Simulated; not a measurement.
The numbers below are computed, except where a source is named.
Species: neutral roentgenium. Configuration: [Rn] 5f14 6d10 7s1 (a chosen configuration; the ground configuration is not known). Code: a radial shooting solver on a logarithmic mesh with Libxc functionals. Model: Dirac Kohn-Sham, RPBE, spin-unpolarised, spherical densities, point nucleus. Some entries of the table are withheld. Estimate them.

| orbital | occ. | eigenvalue (hartree) | r(max) (bohr) |
|---|---|---|---|
| 1s1/2 | 2 | -6915.051 | 0.005325 |
| 2s1/2 | 2 | -1398.855 | 0.03499 |
| 2p1/2 | 2 | -1353.894 | 0.02306 |
| 2p3/2 | 4 | -973.3275 | 0.03496 |
| 3s1/2 | 2 | -373.2094 | 0.1009 |
| 3p1/2 | 2 | (1) | 0.09212 |
| 3p3/2 | 4 | (2) | 0.1152 |
| 3d3/2 | 4 | -233.8931 | 0.08714 |
| 3d5/2 | 6 | -218.1216 | 0.09277 |
| 4s1/2 | 2 | -105.7444 | (3) |
| 4p1/2 | 2 | -96.49942 | (4) |
| 4p3/2 | 4 | -70.43525 | (5) |
| 4d3/2 | 4 | -57.02911 | 0.2469 |
| 4d5/2 | 6 | -52.80785 | 0.2578 |
| 4f5/2 | 6 | -35.20352 | 0.2111 |
| 4f7/2 | 8 | -33.96708 | 0.2156 |
| 5s1/2 | 2 | -26.94863 | 0.4466 |
| 5p1/2 | 2 | -22.93189 | 0.4522 |
| 5p3/2 | 4 | -15.54565 | 0.5321 |
| 5d3/2 | 4 | -9.97170 | 0.5510 |
| 5d5/2 | 6 | -8.92787 | 0.5735 |
| 6s1/2 | 2 | -4.63642 | 0.8904 |
| 6p1/2 | 2 | -3.24027 | 0.9404 |
| 5f5/2 | 6 | -2.39982 | (6) |
| 5f7/2 | 8 | -2.18617 | (7) |
| 6p3/2 | 4 | -1.76440 | 1.140 |
| 7s1/2 | 1 | -0.31103 | 2.144 |
| 6d3/2 | 4 | -0.29645 | 1.397 |
| 6d5/2 | 6 | -0.19658 | 1.493 |

Answer. 
(1) 3p1/2 eigenvalue (hartree): -353.4187
(2) 3p3/2 eigenvalue (hartree): -261.5515
(3) 4s1/2 r(max) (bohr): 0.2237
(4) 4p1/2 r(max) (bohr): 0.2186
(5) 4p3/2 r(max) (bohr): 0.2609
(6) 5f5/2 r(max) (bohr): 0.6213
(7) 5f7/2 r(max) (bohr): 0.6340

Cost: the calculation behind this took 0.38 s of wall time on one thread (processor not recorded).
